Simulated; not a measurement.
`CN(C)c1cc2sc(-c3cc4sc(-c5cc6sc(-c7cc8sc(C#N)cc8s7)cc6s5)cc4s3)cc2s1`, relaxed as a singlet with RKS r2SCAN-D4/def2-SVP, starting from the GFN2-xTB geometry. Force threshold 0.03 eV/Å.

Single mean-field runs in def2-SVP are fitted with def2-universal-jkfit.

Start:

```xyz
51

C    10.737   -3.216    2.853
N     9.674   -2.936    3.791
C     9.735   -3.608    5.065
C     8.455   -2.583    3.293
C     8.165   -2.041    2.063
C     6.797   -1.752    1.940
S     5.817   -1.060    0.698
C     4.379   -1.234    1.702
C     3.114   -0.818    1.214
C     2.837   -0.151    0.043
C     1.467    0.080   -0.111
S     0.487    0.830   -1.321
C    -0.967    0.467   -0.399
C    -2.243    0.834   -0.899
C    -2.539    1.470   -2.083
C    -3.915    1.663   -2.237
S    -4.919    2.374   -3.449
C    -6.358    2.009   -2.510
C    -7.645    2.375   -2.993
C    -8.861    2.155   -2.384
C    -9.920    2.654   -3.149
S   -11.634    2.695   -2.957
C   -11.791    3.526   -4.496
C   -13.057    3.872   -4.968
N   -14.101    4.149   -5.358
C   -10.584    3.756   -5.111
C    -9.525    3.260   -4.346
S    -7.806    3.209   -4.527
C    -6.058    1.369   -1.327
C    -4.684    1.177   -1.177
S    -3.683    0.464    0.040
C    -0.686   -0.188    0.779
C     0.683   -0.405    0.938
S     1.663   -1.161    2.146
C     4.669   -1.796    2.924
C     6.029   -2.080    3.053
S     7.024   -2.761    4.301
H    10.533   -4.111    2.254
H    10.873   -2.370    2.183
H    11.661   -3.368    3.407
H     9.107   -3.080    5.783
H     9.396   -4.649    5.007
H    10.762   -3.590    5.426
H     8.882   -1.847    1.290
H     3.596    0.148   -0.656
H    -1.791    1.776   -2.791
H    -8.980    1.659   -1.439
H   -10.483    4.253   -6.058
H    -6.792    1.060   -0.606
H    -1.443   -0.495    1.478
H     3.925   -1.983    3.677
```

Question: Estimate the energy that the relaxation releases and the steps that it takes.

Answer: 0.25 eV, in 12 steps; 2.1 min on 2 threads of AMD EPYC 7R13 on a shared host and a share (18 GiB) of an NVIDIA H100 80GB HBM3. The force fell under the threshold at step 8, but the optimiser went on. No frequencies were taken in this run, so the end may be a saddle point.

Question: Does the start keep its bonding?

Answer: By distances, no bond broke or formed. The bond that changes most is C24–N25, from 1.15 to 1.17 Å (atoms count from 1).

Question: Predict the relaxed structure.

Answer: 
```xyz
51

C    10.875   -2.957    2.900
N     9.768   -2.950    3.832
C     9.856   -3.759    5.029
C     8.539   -2.601    3.342
C     8.230   -2.097    2.081
C     6.848   -1.808    1.977
S     5.832   -1.177    0.724
C     4.398   -1.310    1.749
C     3.119   -0.906    1.242
C     2.816   -0.350    0.001
C     1.437   -0.087   -0.130
S     0.432    0.578   -1.377
C    -1.011    0.387   -0.377
C    -2.291    0.785   -0.888
C    -2.585    1.379   -2.113
C    -3.967    1.617   -2.256
S    -4.969    2.301   -3.494
C    -6.420    2.046   -2.525
C    -7.714    2.425   -3.023
C    -8.950    2.210   -2.418
C   -10.007    2.722   -3.202
S   -11.728    2.779   -3.032
C   -11.880    3.606   -4.580
C   -13.153    3.967   -5.063
N   -14.214    4.262   -5.457
C   -10.650    3.830   -5.191
C    -9.596    3.325   -4.406
S    -7.870    3.265   -4.564
C    -6.124    1.457   -1.297
C    -4.745    1.216   -1.154
S    -3.742    0.526    0.084
C    -0.708   -0.168    0.865
C     0.668   -0.432    0.997
S     1.677   -1.099    2.244
C     4.716   -1.824    3.003
C     6.093   -2.099    3.122
S     7.111   -2.749    4.378
H    10.765   -3.730    2.113
H    10.961   -1.976    2.406
H    11.807   -3.144    3.449
H     9.243   -3.317    5.831
H     9.519   -4.804    4.872
H    10.897   -3.774    5.379
H     8.960   -1.953    1.285
H     3.571   -0.148   -0.761
H    -1.823    1.624   -2.854
H    -9.069    1.701   -1.462
H   -10.551    4.332   -6.154
H    -6.881    1.222   -0.547
H    -1.463   -0.363    1.630
H     3.971   -1.982    3.787
```
Bond lengths: 24 × C–C 1.39 to 1.44 Å; 16 × C–S 1.73 to 1.77 Å; 4 × C–N 1.17 to 1.45 Å; 14 × C–H 1.09 to 1.11 Å.
